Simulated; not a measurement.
C₈H₁₇AsCuNO⁻, that is Cu(acnac)(AsMe3) with one electron more. The state is a doublet with charge -1. Geometry PBE-D4/def2-SVP, that of the neutral singlet; atoms count from 1.

```xyz
29

Cu    0.619    0.221   -0.081
O    -1.041   -0.920    0.034
C    -0.997   -2.158   -0.287
C    -2.309   -2.914   -0.151
C     0.141   -2.867   -0.746
C     1.454   -2.362   -0.949
C     2.498   -3.320   -1.492
N     1.825   -1.103   -0.718
H    -2.235   -3.982   -0.433
H    -2.668   -2.841    0.898
H    -3.083   -2.425   -0.781
H    -0.006   -3.932   -0.976
H     2.171   -4.375   -1.435
H     3.452   -3.220   -0.933
H     2.715   -3.089   -2.557
H     2.817   -0.952   -0.929
As   -0.031    2.277    0.594
C    -0.010    3.792   -0.661
C    -1.930    2.266    1.103
C     0.754    3.131    2.183
H    -0.474    4.690   -0.206
H    -0.568    3.510   -1.574
H     1.037    4.018   -0.943
H    -2.513    1.882    0.244
H    -2.059    1.553    1.939
H    -2.288    3.272    1.397
H     0.673    2.436    3.040
H     1.825    3.336    1.995
H     0.230    4.078    2.423
```

The highest occupied level of the charge -1 doublet lies above zero (up to 2.97 eV). By energy differences it is unbound by 1.45 eV (vertical, to the charge 0 singlet, at PBE0-D4/def2-SVP) and held by the finite basis.

**Question.** Estimate the Mulliken populations from the PBE0/def2-SVP orbitals of the program.

**Answer.** 
| atom | charge (e) | spin (α − β) | d electrons |
| --- | --- | --- | --- |
| Cu1 | 0.20 | 0.01 | 9.64 |
| O2 | -0.49 | 0.14 | – |
| C3 | 0.06 | 0.36 | – |
| C4 | -0.01 | -0.04 | – |
| C5 | -0.16 | -0.22 | – |
| C6 | -0.07 | 0.43 | – |
| C7 | -0.01 | -0.05 | – |
| N8 | -0.38 | 0.11 | – |
| H9 | -0.02 | 0.00 | – |
| H10 | -0.02 | 0.03 | – |
| H11 | -0.02 | 0.03 | – |
| H12 | -0.08 | 0.01 | – |
| H13 | -0.01 | 0.00 | – |
| H14 | -0.02 | 0.03 | – |
| H15 | -0.01 | 0.04 | – |
| H16 | 0.06 | 0.00 | – |
| As17 | 0.21 | 0.08 | – |
| C18 | -0.25 | -0.01 | – |
| C19 | -0.24 | 0.00 | – |
| C20 | -0.25 | 0.00 | – |
| H21 | 0.03 | 0.01 | – |
| H22 | 0.07 | 0.01 | – |
| H23 | 0.06 | 0.01 | – |
| H24 | 0.09 | 0.00 | – |
| H25 | 0.08 | 0.00 | – |
| H26 | 0.03 | 0.00 | – |
| H27 | 0.07 | 0.00 | – |
| H28 | 0.06 | 0.00 | – |
| H29 | 0.03 | 0.01 | – |
Mulliken values and Mayer orders depend strongly on the basis.

**Question.** Where does the spin sit?

**Answer.** Summed by element: Cu 0.01, O 0.14, C 0.47, N 0.11, H 0.18, As 0.08, of 1 unpaired in all. Largest on single atoms: C6 0.43, C3 0.36, C5 -0.22.

**Question.** And the Mayer bond orders between bonded heavy atoms (over 0.3)?

**Answer.** Cu1–O2 0.43 (2.02 Å); Cu1–N8 0.72 (1.90 Å); Cu1–As17 0.86 (2.26 Å); O2–C3 1.42 (1.28 Å); C3–C4 1.07 (1.52 Å); C3–C5 1.35 (1.42 Å); C5–C6 1.31 (1.42 Å); C6–C7 1.09 (1.52 Å); C6–N8 1.29 (1.33 Å); As17–C18 0.95 (1.97 Å); As17–C19 1.00 (1.97 Å); As17–C20 0.94 (1.97 Å).
